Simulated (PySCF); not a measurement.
**Radial density of No (nobelium, neutral)**

revPBE, [Rn] 5f14 7s2, closed-shell 1S. Computed with PySCF 2.14 in cc-pVDZ-X2C, with scalar relativity by spin-free X2C-1e.

```
r (bohr)  4πr²ρ (e/bohr)
  0.0111           139.1
  0.0187           143.2
  0.0314           203.9
  0.0529           172.7
  0.0889           193.5
   0.150           147.3
   0.252           153.0
   0.423           61.55
   0.712           48.61
    1.20           19.17
    2.01           4.341
    3.39          0.8530
    5.70          0.1798
    9.58        0.004075
```

Densities and radii are taken from the X2C orbitals without a picture-change correction, which distorts them close to the nucleus.

Spin-orbit coupling, which splits the p, d and f shells strongly at this Z, is absent.
